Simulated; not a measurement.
Reactions of AlFH2, SMILES `[F][AlH2]`.

Program: an electronic-structure code. Geometries: PBE0-D4/def2-TZVP. ΔE: electronic, gas phase. CCSD(T)/CBS adds triple-zeta CCSD(T) − MP2 to the extrapolated MP2 energy (def2 sets, frozen cores). Small cases extrapolate CCSD(T) itself. Functionals use def2-TZVPP. Open shells (•) are unrestricted, without spin–orbit coupling. For Ga outer-core shells are correlated without core-valence functions, so the limit isn't a true one: a few kJ/mol of doubt a bond, and 10 to 20 or more in all where bonds break to atoms. Scalar relativity is left out up to krypton. Each species was taken in one conformer, which may not be the lowest.

| reaction | MP2/CBS(def2) (kcal/mol) | CCSD/CBS(def2) (kcal/mol) | ωB97M-V (kcal/mol) | CCSD(T)/CBS(def2) (kcal/mol) |
| --- | --- | --- | --- | --- |
| `[F][AlH2]` + `C=CCO` → `C=CC[O][AlH2]` + H–F | 11.9 | 12.6 | 12.9 | 12.2 |
| `[F][AlH2]` + `B[CH2][Ga]([CH3])[F]` → `B[CH2][AlH2]` + `[CH3][Ga]([F])[F]` | 23.5 | 22.7 | 20.6 | 22.7 |
| `[F][AlH2]` + `C=CCOC=C` → `C=[CH][AlH][F]` + `C=CCO` | -14.4 | -14.5 | -12.9 | -14.1 |
| `[F][AlH2]` + H• → `[F][AlH]`• + H₂ | -18.9 | -20.5 | -19.1 | -20.7 |
| `[F][AlH2]` + `N[SiH2]NCO` → `N[SiH2][NH][AlH][F]` + CH₃OH | -36.4 | -35.5 | -34.1 | -35.4 |
| `[F][AlH2]` + `[SiH3]`• → `[F][AlH]`• + SiH₄ | -8.5 | -7.5 | -7.7 | -7.8 |
| `[F][AlH2]` + `[CH3][AlH][N]=C=O` → `O=C=[N][AlH][F]` + `[CH3][AlH2]` | 2.2 | 1.9 | 1.9 | 2.0 |
| `[F][AlH2]` + `COCO` → `CO[CH2][AlH][F]` + H₂O | -8.2 | -6.5 | -5.8 | -7.0 |
| `[F][AlH2]` + `NCF` → `FC[NH][AlH2]` + H–F | 22.6 | 23.2 | 23.5 | 22.6 |
| `[F][AlH2]` + `BC` → `C[BH][AlH2]` + H–F | 55.7 | 53.8 | 54.5 | 53.3 |

Largest T1 diagnostic: 0.016, for `[F][AlH]`•.

Extrapolated directly: `[F][AlH2]` + H• → `[F][AlH]`• + H₂; `[F][AlH2]` + `[SiH3]`• → `[F][AlH]`• + SiH₄.

Wall times of runs on species here (2 to 14 atoms): PBE0-D4/def2-TZVPP single point (26 runs), 0.05 to 3.9 s each; PBE0-D4/def2-TZVP vibrational analysis (20 runs), 0.15 s to 2.7 min each. They ran on 2 to 4 threads of various AMD EPYC, Arm Neoverse and Intel Xeon processors (where recorded). Some hosts were shared, so the times are rough. The program was a development build.
